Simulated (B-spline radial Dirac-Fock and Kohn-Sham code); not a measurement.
# Subshell cross sections of Cm⁶⁺, photon energy 1230 eV

System: the Cm⁶⁺ ion, 1s2 2s2 2p6 3s2 3p6 3d10 4s2 4p6 4d10 4f14 5s2 5p6 5d10 5f4 6s2 6p6.

The computed values come from a radial atomic solver: the independent-particle Dirac-Slater model, thresholds from Dirac-Fock. The asymmetry parameter β is from the dipole term alone. Kinetic energies are from the vacuum level. Open shells are spread statistically over j, without multiplet splitting.

```
subshell  electrons  binding (eV)  kinetic (eV)  σ (kb)      β
   4d3/2          4        1018.8         211.2     194  -0.11
   4d5/2          6         965.3         264.7     313   0.32
   4f5/2          6         582.7         647.3     593   0.72
   4f7/2          8         568.7         661.3       ?      ?
      5s          2         482.5         747.5    14.4   1.42
   5p1/2          2         406.9         823.1    11.4   0.99
   5p3/2          4         333.6         896.4    48.1   1.06
   5d3/2          4         219.0        1011.0    50.5   0.81
   5d5/2          6         207.8        1022.2    76.7   1.14
   5f5/2       1.71         88.10        1141.9    17.8   1.00
   5f7/2       2.29         86.49        1143.5    22.8   1.02
      6s          2         137.6        1092.4    3.79   1.50
   6p1/2          2         110.6        1119.4    2.83   1.19
   6p3/2          4         94.96        1135.0    10.4   1.18
```

Q: What are σ and β for 4f7/2?

A: σ = 764 kb, the largest of all subshells and 36 % of the total, and β = 0.76.

Run: 11 s of CPU time on 1 thread of Neoverse-N1 (shared host), peak memory 0.43 GiB.
